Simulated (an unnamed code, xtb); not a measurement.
One start relaxed at several levels (xtb for GFN2-xTB, else the unnamed code in def2-TZVP; correlated levels with the program's default frozen cores; the unnamed code runs restricted): [CH2Cl]+, start shape: T-shaped, trans Cl/H.

```xyz
4

C     -0.0409    -0.3145     0.0586
Cl     0.5117     0.8570     1.2917
H     -0.3731    -1.0188    -0.6827
H     -0.0977     0.4764    -0.6674
```
Charge +1, spin multiplicity 1.

Bonds are judged by distance (1.2 times the sum of covalent radii, 1.32 for bridging hydrogen, 1.5 where pieces are held stiffly; atoms across a flat four-ring of two O, N, S or halogen bridges, and doubly bridged s-block atoms, are not joined).

```json
[
 {"level": "GFN2-xTB", "first stationary point": "minimum", "lowering from it (kcal/mol)": "0.0", "final structure": "same bonds, trigonal planar", "point group": "C2v", "C–Cl bonds (Å)": "1.572", "C–H bonds (Å)": "1.098", "lowest mode (cm⁻¹)": "965", "rough cost (core-s, shared machine)": "-"},
 {"level": "HF", "first stationary point": "minimum", "lowering from it (kcal/mol)": "0.0", "final structure": "same bonds, trigonal planar", "point group": "C2v", "C–Cl bonds (Å)": "1.586", "C–H bonds (Å)": "1.079", "lowest mode (cm⁻¹)": "1087", "rough cost (core-s, shared machine)": "10"},
 {"level": "r2SCAN0", "first stationary point": "minimum", "lowering from it (kcal/mol)": "0.0", "final structure": "same bonds, trigonal planar", "point group": "C2v", "C–Cl bonds (Å)": "1.581", "C–H bonds (Å)": "1.087", "lowest mode (cm⁻¹)": "1067", "rough cost (core-s, shared machine)": "40"},
 {"level": "MP2", "first stationary point": "minimum", "lowering from it (kcal/mol)": "0.0", "final structure": "same bonds, trigonal planar", "point group": "C2v", "C–Cl bonds (Å)": "1.583", "C–H bonds (Å)": "1.089", "lowest mode (cm⁻¹)": "1073", "rough cost (core-s, shared machine)": "40"},
 {"level": "CCSD(T)", "first stationary point": "minimum", "lowering from it (kcal/mol)": "0.0", "final structure": "same bonds, trigonal planar", "point group": "C2v", "C–Cl bonds (Å)": "?", "C–H bonds (Å)": "?", "lowest mode (cm⁻¹)": "?", "rough cost (core-s, shared machine)": "300"}
]
```

### Question
Estimate the withheld CCSD(T) entries.

### Answer

- CCSD(T), C–Cl bonds (Å): 1.596
- CCSD(T), C–H bonds (Å): 1.091
- CCSD(T), lowest mode (cm⁻¹): 1056

CCSD(T): The T1 diagnostic is 0.024, a warning sign for a single-reference method.
